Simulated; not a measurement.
One start relaxed at several levels (unnamed code in def2-TZVP; correlated levels with the program's default frozen cores; PBE unrestricted, r2SCAN unrestricted, B3LYP (VWN5) unrestricted, PBE0 unrestricted, CCSD(T) unrestricted): ZnH2, multiplicity 1.

```xyz
3

Zn     0.0210     0.0023    -0.0161
H      0.2341    -1.4840     0.0950
H     -0.2551     1.4817    -0.0789
```
Charge 0, spin multiplicity 1.

CCSD(T) started from a stationary point reached with PBE0/def2-TZVP. Bonds are judged by distance (1.2 times the sum of covalent radii, 1.32 for bridging hydrogen, 1.5 where pieces are held stiffly; atoms across a flat four-ring of two O, N, S or halogen bridges, and doubly bridged s-block atoms, are not joined).

```json
[
 {"level": "PBE", "first stationary point": "minimum", "lowering from it (kcal/mol)": "0.0", "final structure": "same bonds, linear", "point group": "D∞h", "Zn–H bonds (Å)": "1.546", "lowest mode (cm⁻¹)": "655", "rough cost (core-s, shared machine)": "20"},
 {"level": "r2SCAN", "first stationary point": "minimum", "lowering from it (kcal/mol)": "0.0", "final structure": "same bonds, linear", "point group": "D∞h", "Zn–H bonds (Å)": "1.532", "lowest mode (cm⁻¹)": "673", "rough cost (core-s, shared machine)": "30"},
 {"level": "B3LYP (VWN5)", "first stationary point": "minimum", "lowering from it (kcal/mol)": "0.0", "final structure": "same bonds, linear", "point group": "D∞h", "Zn–H bonds (Å)": "1.545", "lowest mode (cm⁻¹)": "654", "rough cost (core-s, shared machine)": "20"},
 {"level": "PBE0", "first stationary point": "minimum", "lowering from it (kcal/mol)": "0.0", "final structure": "same bonds, linear", "point group": "D∞h", "Zn–H bonds (Å)": "1.545", "lowest mode (cm⁻¹)": "653", "rough cost (core-s, shared machine)": "20"},
 {"level": "CCSD(T)", "first stationary point": "minimum", "lowering from it (kcal/mol)": "0.0", "final structure": "same bonds, linear", "point group": "D∞h", "Zn–H bonds (Å)": "?", "lowest mode (cm⁻¹)": "?", "rough cost (core-s, shared machine)": "400 (from a pre-relaxed start)"}
]
```

### Question
Estimate the withheld CCSD(T) entries.

### Answer

- CCSD(T), Zn–H bonds (Å): 1.542
- CCSD(T), lowest mode (cm⁻¹): 587

No other multiplicity that converged ends lower.
PBE, r2SCAN, B3LYP (VWN5), PBE0: At the end point <S²> = 0.00.
CCSD(T): At the end point <S²> of the reference = 0.00.
CCSD(T): Frozen core orbitals: 5, fewer than the noble-gas cores hold.
